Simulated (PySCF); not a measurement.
## Steps of a relaxation of [Th(S2)]2+

[Th(S2)]2+ (singlet). PySCF 2.14.0, RKS PBE, Th Stuttgart RSC 1997 with ECP60, S def2-SVP; non-relativistic Hamiltonian with scalar-relativistic core potentials where named; density fitting; no spin-orbit coupling. Origin of the start: template. Columns: position (Å) and force (eV/Å). Energies are counted from the last step; some of the 7 steps are shown. Forces carry noise of the integration grid, about 0.01 to 0.03 eV/Å.

Run from Python with OMP_NUM_THREADS=2. Where DIIS fails, smearing, a level shift and second-order steps follow.
It took 35 s on 2 threads of Arm Neoverse V2, on a shared host, from the converged density of the start.

```xyz
3
step 0  E = 0.768 eV
Th    0.0000    0.0000   -0.5441     0.00    0.00    4.26
S     1.0350    0.0000    1.9743     0.22    0.00   -2.13
S    -1.0350    0.0000    1.9743    -0.22    0.00   -2.13
```

```xyz
3
step 2  E = 0.123 eV
Th    0.0000    0.0000   -0.2858     0.00    0.00   -2.84
S     1.0837    0.0000    1.8451     0.69    0.00    1.42
S    -1.0837    0.0000    1.8451    -0.69    0.00    1.42
```

```xyz
3
step 4  E = 0.000 eV
Th    0.0000    0.0000   -0.3484     0.00    0.00    0.08
S     1.0840    0.0000    1.8764     0.03    0.00   -0.04
S    -1.0840    0.0000    1.8764    -0.03    0.00   -0.04
```

Task: Where does the relaxation end?

Result: It converges at step 6 in C2v:
```xyz
3
step 6  E = 0
Th    0.0000    0.0000   -0.3457
S     1.0862    0.0000    1.8751
S    -1.0862    0.0000    1.8751
```

Task: How did the contacts change?

Result: 
```csv
contact,start (Å),end (Å)
Th1–S2 (S2),2.723,2.472
```
